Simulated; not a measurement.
Consider the formal hydrolysis of the Sb–N bond: `OC(O)[NH][SbH2]` + H₂O → `[OH][SbH2]` + `NC(O)O`.

Isolated molecules relaxed with PBE0-D4/def2-TZVP; ΔE leaves out vibrations. CCSD(T)/CBS is the MP2 limit (def2-TZVPP, def2-QZVPP) plus CCSD(T) − MP2 in def2-TZVPP, frozen cores. This one scheme is used for every species. Elements past krypton have def2 core potentials. For Sb outer-core shells are correlated without core-valence functions, which leaves a few kJ/mol of doubt a bond. Each species was taken in one conformer, which may not be the lowest.

```
          species  HF/def2-TZVPP energy (Eh)
`OC(O)[NH][SbH2]`                 -484.88168
              H₂O                  -76.06237
     `[OH][SbH2]`                 -315.89323
         `NC(O)O`                 -245.06368
```

**Question.** Work out ΔE.

**Answer.** ΔE = (-315.89323) + (-245.06368) − (-484.88168) − (-76.06237) = -0.01286 Eh = -33.8 kJ/mol. CCSD(T)/CBS gives -16.7 kJ/mol.

Largest T1 diagnostic among the species: 0.014.

From BLYP to BHLYP (50 % exact exchange), in def2-TZVPP and without D4, ΔE moves by +4.2 kJ/mol. The D4 term adds +11.9 kJ/mol with B3LYP and +6.5 kJ/mol with PBE0; it sums over pairs of atoms, weighted by their polarisabilities, and B3LYP, whose exchange is more repulsive, gets the larger term.

B3LYP here is the variant with VWN-RPA as its local correlation; programs differ in this.

Wall-clock times of runs on species here (3 to 11 atoms): CCSD(T)/def2-QZVPP single point, 1.4 s on 2 threads; PBE0-D4/def2-TZVP vibrational analysis (4 runs), 0.8 s to 3.1 min each on 2 to 4 threads. They ran on Arm Neoverse V1 or Arm Neoverse V2 (where recorded). Some hosts were shared, and the program was a development build.
